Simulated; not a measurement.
Relaxation of HfF2Cl2 (start shape: tetrahedral). Method: PBE/def2-TZVP with def2 ECPs, restricted.

Input:
```yaml
crystal:
  periodic: [false, false, false]
  atoms:
    - { symbol: Hf, position_ang: [0.0844, 0.0, 0.0597] }
    - { symbol: F, position_ang: [0.0844, 0.0, 2.3665] }
    - { symbol: F, position_ang: [2.2593, 0.0, -0.7093] }
    - { symbol: Cl, position_ang: [-1.214, 2.2489, -0.8584] }
    - { symbol: Cl, position_ang: [-1.214, -2.2489, -0.8584] }
basis:
  gaussian: { orbitals: def2-TZVP }
hamiltonian:
  xc: pbe
magnetization:
  spin_polarized: false
relax:
  f_tol: 0.004
  max_steps: 150
  escape_saddle: false
```

Output:

```
[...]
integrals: 0.10 GiB planned
1169 factors; their error is unknown
mean field: 0.56 GiB planned
mean field evaluation 1: about -31768.0374 eV, gradient 7.2e1 eV
mean field evaluation 2: about -31086.0716 eV, gradient 4.4e2 eV
mean field evaluation 4: about -31771.7895 eV, gradient 6.3e1 eV
mean field evaluation 8: about -31779.2096 eV, gradient 1.3e0 eV
mean field evaluation 16: about -31779.1987 eV, gradient 2.9e-3 eV
mean field -31779.19870234 eV, -1167.8640115965 hartree, gradient 3.1e-5 eV, S^2 0.000000; 0 other end points of the search recorded, 0 dependent functions left out
the calculation of the forces begins
reference -31779.19874477 eV, -1167.8640131559 hartree; 32, 32 occupied and 144, 144 virtual orbitals, 1169 factors
relax step   1: F+E_penalty+E_count = -31779.19870234 eV  Δ(F+E_penalty+E_count) = +0.000e0 eV  max|allowed force component| = 4.683e0 eV/Å  Δτ_max = 0.0000 Å  (34 SCF iters, accepted)
these checks for a lower state are left out or cut short: starts, cluster_reference, orbital_swaps, neighbouring_geometries, increment
integrals: 0.10 GiB planned
1169 factors; their error is unknown
mean field: 0.59 GiB planned
mean field -31781.92969903 eV, -1167.9643738736 hartree, gradient 2.0e-5 eV, S^2 0.000000; 0 other end points of the search recorded, 0 dependent functions left out
the calculation of the forces begins
reference -31781.92974389 eV, -1167.9643755223 hartree; 32, 32 occupied and 144, 144 virtual orbitals, 1169 factors
relax step   2: F+E_penalty+E_count = -31781.92969903 eV  Δ(F+E_penalty+E_count) = -2.731e0 eV  max|allowed force component| = 3.485e0 eV/Å  Δτ_max = 0.1999 Å  (36 SCF iters, accepted)
these checks for a lower state are left out or cut short: starts, cluster_reference, orbital_swaps, neighbouring_geometries, increment
integrals: 0.10 GiB planned
1169 factors; their error is unknown
mean field: 0.61 GiB planned
mean field evaluation 32: about -31782.9662 eV, gradient 1.9e2 eV
mean field -31783.56389005 eV, -1168.0244292861 hartree, gradient 1.3e-5 eV, S^2 0.000000; 0 other end points of the search recorded, 0 dependent functions left out
the calculation of the forces begins
reference -31783.56393610 eV, -1168.0244309784 hartree; 32, 32 occupied and 144, 144 virtual orbitals, 1169 factors
relax step   3: F+E_penalty+E_count = -31783.56389005 eV  Δ(F+E_penalty+E_count) = -1.634e0 eV  max|allowed force component| = 1.267e0 eV/Å  Δτ_max = 0.2000 Å  (36 SCF iters, accepted)
these checks for a lower state are left out or cut short: starts, cluster_reference, orbital_swaps, neighbouring_geometries, increment
integrals: 0.11 GiB planned
1169 factors; their error is unknown
mean field: 0.62 GiB planned
mean field -31783.62627659 eV, -1168.0267219489 hartree, gradient 2.6e-5 eV, S^2 0.000000; 0 other end points of the search recorded, 0 dependent functions left out
the calculation of the forces begins
reference -31783.62632253 eV, -1168.0267236373 hartree; 32, 32 occupied and 144, 144 virtual orbitals, 1169 factors
relax step   4: F+E_penalty+E_count = -31783.62627659 eV  Δ(F+E_penalty+E_count) = -6.239e-2 eV  max|allowed force component| = 7.417e-1 eV/Å  Δτ_max = 0.1021 Å  (35 SCF iters, accepted)
these checks for a lower state are left out or cut short: starts, cluster_reference, orbital_swaps, neighbouring_geometries, increment
integrals: 0.11 GiB planned
1169 factors; their error is unknown
mean field: 0.62 GiB planned
mean field -31783.66961137 eV, -1168.0283144730 hartree, gradient 1.3e-5 eV, S^2 0.000000; 0 other end points of the search recorded, 0 dependent functions left out
the calculation of the forces begins
reference -31783.66965739 eV, -1168.0283161642 hartree; 32, 32 occupied and 144, 144 virtual orbitals, 1169 factors
relax step   5: F+E_penalty+E_count = -31783.66961137 eV  Δ(F+E_penalty+E_count) = -4.333e-2 eV  max|allowed force component| = 4.556e-2 eV/Å  Δτ_max = 0.0389 Å  (31 SCF iters, accepted)
these checks for a lower state are left out or cut short: starts, cluster_reference, orbital_swaps, neighbouring_geometries, increment
integrals: 0.11 GiB planned
1169 factors; their error is unknown
mean field: 0.62 GiB planned
mean field evaluation 64: about -31783.6697 eV, gradient 2.2e-5 eV
mean field -31783.66970588 eV, -1168.0283179460 hartree, gradient 2.2e-5 eV, S^2 0.000000; 0 other end points of the search recorded, 0 dependent functions left out
the calculation of the forces begins
reference -31783.66975190 eV, -1168.0283196373 hartree; 32, 32 occupied and 144, 144 virtual orbitals, 1169 factors
relax step   6: F+E_penalty+E_count = -31783.66970588 eV  Δ(F+E_penalty+E_count) = -9.451e-5 eV  max|allowed force component| = 2.745e-3 eV/Å  Δτ_max = 0.0022 Å  (31 SCF iters, accepted)
integrals: 0.11 GiB planned
1169 factors; their error is unknown
mean field: 0.62 GiB planned
mean field -31783.66970588 eV, -1168.0283179460 hartree, gradient 3.4e-5 eV, S^2 0.000000; 1 other end points of the search recorded, 0 dependent functions left out
the calculation of the forces begins
reference -31783.66975190 eV, -1168.0283196373 hartree; 32, 32 occupied and 144, 144 virtual orbitals, 1169 factors
Total energy: -31783.66975190 eV, -1168.0283196373 hartree
Atom 0 at     0.069979    -0.000000     0.049488 Å, force    -0.002745     0.000000    -0.001937 eV/Å
Atom 1 at     0.090903    -0.000000     1.950703 Å, force     0.001199    -0.000000     0.001337 eV/Å
Atom 2 at     1.869424     0.000000    -0.564558 Å, force     0.001665     0.000000     0.000683 eV/Å
Atom 3 at    -1.015103     1.929498    -0.717766 Å, force    -0.000059     0.000835    -0.000042 eV/Å
Atom 4 at    -1.015103    -1.929498    -0.717766 Å, force    -0.000059    -0.000835    -0.000042 eV/Å
Dipole moment:    -0.012235     0.000000    -0.008651 e Å
```

Vibrations at the relaxed geometry, end of the output:

```
integrals: 0.11 GiB planned
1169 factors; their error is unknown
mean field: 0.62 GiB planned
mean field -31783.66969664 eV, -1168.0283176066 hartree, gradient 2.4e-6 eV, S^2 0.000000; 0 other end points of the search recorded, 0 dependent functions left out
the calculation of the forces begins
reference -31783.66974267 eV, -1168.0283192979 hartree; 32, 32 occupied and 144, 144 virtual orbitals, 1169 factors
Total energy: -31783.66975190 eV, -1168.0283196373 hartree
Atom 0 at     0.069979     0.000000     0.049488 Å, force    -0.002744    -0.000000    -0.001940 eV/Å
Atom 1 at     0.090903     0.000000     1.950703 Å, force     0.001199     0.000000     0.001340 eV/Å
Atom 2 at     1.869425     0.000000    -0.564558 Å, force     0.001663     0.000000     0.000684 eV/Å
Atom 3 at    -1.015103     1.929498    -0.717766 Å, force    -0.000059     0.000836    -0.000042 eV/Å
Atom 4 at    -1.015103    -1.929498    -0.717766 Å, force    -0.000059    -0.000836    -0.000042 eV/Å
Dipole moment:    -0.012235    -0.000000    -0.008651 e Å
Vibrations: 96.63 114.74 135.91 144.33 164.25 374.88 382.88 636.80 646.00 cm⁻¹, zero-point energy 0.167157 eV
```

Outcome: the intended bonds are there, in a shape that is tetrahedral; minimum. Spin–orbit coupling is left out, which matters for heavy atoms. Bonds are judged by distance (1.2 times the sum of covalent radii, 1.32 for bridging hydrogen, 1.5 where pieces are held stiffly; atoms across a flat four-ring of two O, N, S or halogen bridges, and doubly bridged s-block atoms, are not joined).
